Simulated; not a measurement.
Bond stretch in BrNa, triplet (an excited spin state: the ground state is a singlet).

- UKS-PBE = unrestricted PBE/cc-pVDZ
- UKS-PBE0 = unnamed code with unrestricted PBE0/cc-pVDZ
- FCI = full CI/cc-pVDZ, cores with 3d frozen

Energies relative to the lowest point of each curve between 3.85 and 5.65 Å, where full CI is lowest, in kcal/mol; the last columns give the error against full CI:

```json
[
 {"R / Å": "2.07", "UKS-PBE": "51.4", "UKS-PBE0": "51.8", "FCI": "56.5", "UKS-PBE − FCI": "-5.1", "UKS-PBE0 − FCI": "-4.6"},
 {"R / Å": "2.23", "UKS-PBE": "29.5", "UKS-PBE0": "29.8", "FCI": "32.7", "UKS-PBE − FCI": "-3.2", "UKS-PBE0 − FCI": "-2.9"},
 {"R / Å": "2.36", "UKS-PBE": "18.8", "UKS-PBE0": "19.1", "FCI": "21.0", "UKS-PBE − FCI": "-2.2", "UKS-PBE0 − FCI": "-1.9"},
 {"R / Å": "2.47", "UKS-PBE": "12.8", "UKS-PBE0": "13.1", "FCI": "14.4", "UKS-PBE − FCI": "-1.7", "UKS-PBE0 − FCI": "-1.4"},
 {"R / Å": "2.63", "UKS-PBE": "7.2", "UKS-PBE0": "7.5", "FCI": "8.3", "UKS-PBE − FCI": "-1.2", "UKS-PBE0 − FCI": "-0.8"},
 {"R / Å": "2.71", "UKS-PBE": "5.3", "UKS-PBE0": "5.7", "FCI": "6.3", "UKS-PBE − FCI": "-1.0", "UKS-PBE0 − FCI": "-0.7"},
 {"R / Å": "2.80", "UKS-PBE": "3.8", "UKS-PBE0": "4.1", "FCI": "4.6", "UKS-PBE − FCI": "-0.8", "UKS-PBE0 − FCI": "-0.5"},
 {"R / Å": "2.87", "UKS-PBE": "2.9", "UKS-PBE0": "3.2", "FCI": "3.6", "UKS-PBE − FCI": "-0.8", "UKS-PBE0 − FCI": "-0.4"},
 {"R / Å": "3.00", "UKS-PBE": "1.7", "UKS-PBE0": "2.0", "FCI": "2.3", "UKS-PBE − FCI": "-0.6", "UKS-PBE0 − FCI": "-0.3"},
 {"R / Å": "3.07", "UKS-PBE": "1.3", "UKS-PBE0": "1.6", "FCI": "1.8", "UKS-PBE − FCI": "-0.6", "UKS-PBE0 − FCI": "-0.3"},
 {"R / Å": "3.23", "UKS-PBE": "0.6", "UKS-PBE0": "0.8", "FCI": "1.0", "UKS-PBE − FCI": "-0.5", "UKS-PBE0 − FCI": "-0.2"},
 {"R / Å": "3.42", "UKS-PBE": "0.2", "UKS-PBE0": "0.4", "FCI": "0.5", "UKS-PBE − FCI": "-0.4", "UKS-PBE0 − FCI": "-0.2"},
 {"R / Å": "3.61", "UKS-PBE": "0.0", "UKS-PBE0": "0.1", "FCI": "0.3", "UKS-PBE − FCI": "-0.2", "UKS-PBE0 − FCI": "-0.1"},
 {"R / Å": "3.85", "UKS-PBE": "0.0", "UKS-PBE0": "0.0", "FCI": "0.1", "UKS-PBE − FCI": "-0.1", "UKS-PBE0 − FCI": "-0.1"},
 {"R / Å": "4.16", "UKS-PBE": "0.1", "UKS-PBE0": "0.0", "FCI": "0.0", "UKS-PBE − FCI": "0.1", "UKS-PBE0 − FCI": "0.0"},
 {"R / Å": "4.59", "UKS-PBE": "0.3", "UKS-PBE0": "0.1", "FCI": "0.0", "UKS-PBE − FCI": "0.3", "UKS-PBE0 − FCI": "0.1"},
 {"R / Å": "5.04", "UKS-PBE": "0.5", "UKS-PBE0": "0.2", "FCI": "0.0", "UKS-PBE − FCI": "0.4", "UKS-PBE0 − FCI": "0.2"},
 {"R / Å": "5.65", "UKS-PBE": "0.7", "UKS-PBE0": "0.3", "FCI": "0.1", "UKS-PBE − FCI": "0.6", "UKS-PBE0 − FCI": "0.2"},
 {"R / Å": "6.35", "UKS-PBE": "0.8", "UKS-PBE0": "0.4", "FCI": "0.2", "UKS-PBE − FCI": "0.6", "UKS-PBE0 − FCI": "0.3"},
 {"R / Å": "7.21", "UKS-PBE": "0.9", "UKS-PBE0": "0.5", "FCI": "0.2", "UKS-PBE − FCI": "0.7", "UKS-PBE0 − FCI": "0.3"},
 {"R / Å": "8.32", "UKS-PBE": "1.0", "UKS-PBE0": "0.6", "FCI": "0.3", "UKS-PBE − FCI": "0.7", "UKS-PBE0 − FCI": "0.3"},
 {"R / Å": "9.74", "UKS-PBE": "1.0", "UKS-PBE0": "0.6", "FCI": "0.3", "UKS-PBE − FCI": "0.7", "UKS-PBE0 − FCI": "0.3"}
]
```

UKS-PBE is furthest from FCI at 2.07 (-5.1 kcal/mol, below); its mean absolute error over the points is 1.0 kcal/mol.

UKS-PBE0 is furthest from FCI at 2.07 (-4.6 kcal/mol, below); its mean absolute error over the points is 0.7 kcal/mol.
